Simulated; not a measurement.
Task: Method: scalar-relativistic Kohn-Sham, LB94 model potential, spin-polarised, spherical densities, finite nucleus; open shells are filled with parallel spins first (spin-orbit coupling, left out, can overturn this in heavy ions); Fermi nuclear charge, rms radius of each element as measured or else 0.836 A^(1/3) + 0.57 fm; computed with a radial shooting solver on a logarithmic mesh with Libxc functionals. Response by self-consistent Sternheimer equations with the Hartree and adiabatic LDA kernel, the relativistic mass of each level held fixed and spin-orbit coupling left out. For heavy and open-shell atoms this level of theory can miss by tens of per cent. Estimate the static dipole polarisabilities of At5+ ([Hg]) and At ([Hg] 6p5) and the C6 coefficients of the three pairs.

Result: alpha = 5.390 and 37.01 bohr^3; C6 = 26.82 (At5+-At5+), 97.94 (At5+-At), 444.7 (At-At) hartree bohr^6.

Run times: of two timed runs behind this, the shorter needed 1.3 s of wall time and the longer 1.8 s, on one thread (processor not recorded).
